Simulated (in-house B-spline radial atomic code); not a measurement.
Ionising Es2+ with different functionals

Computed with a radial B-spline atomic code at the basis-set limit: scalar-relativistic (spin-free X2C) Hamiltonian, Fermi nucleus of rms radius 5.85048 fm, spin-polarised at highest spin, spherical fractional occupations for the functionals, the average over the highest-spin determinants for Hartree-Fock. The ionisation energy is the difference of two self-consistent energies, [Rn] 5f11 → [Rn] 5f10, without Breit or QED terms; ε is the level of the shell that loses the electron (its least bound occupied spin orbital). There is no spin-orbit coupling in this Hamiltonian.

Hybrids are left out here: with spherical fractional occupations of an open shell their exact exchange keeps a self-interaction that integer-occupation calculations don't have.

```
           method          rung  ΔSCF (eV)  -ε(5f) (eV)
     Hartree-Fock  Hartree-Fock      20.90        24.21
         LDA VWN5           LDA      25.34        18.27
         LDA PW92           LDA      25.34        18.27
LDA exchange-only           LDA      23.54        16.57
              PBE           GGA      24.99        17.94
           PBEsol           GGA      25.05        17.98
             BLYP           GGA      24.83        17.80
             RPBE           GGA      24.92        17.87
             PW91           GGA      25.08        18.03
             BP86           GGA      25.11        18.04
             AM05           GGA      25.07        17.99
             OLYP           GGA      25.17        18.06
             TPSS      meta-GGA      24.76        17.71
             SCAN      meta-GGA      24.97        17.95
           r2SCAN      meta-GGA      24.48        17.47
            M06-L      meta-GGA      24.26        17.24
          revTPSS      meta-GGA      24.77        17.72
```

Question: How do they compare with the NIST value?

Answer: NIST lists 22.7 eV ± 0.4 (semi-empirical, ground level to ground level). Errors run from -1.80 to +2.64 eV. The correlated functionals all miss on the same side by more than they spread, so the cause is common to them (spin-orbit coupling, Breit-QED terms, multiplet and fine-structure energies, or a listed next ion that isn't the cheapest removal here) and closeness doesn't rank the functionals. Hartree-Fock also lacks correlation.

Run times: 17 timed runs behind this took 0.35 to 3.8 s of wall time each (median 0.38 s), on one thread (processor not recorded).
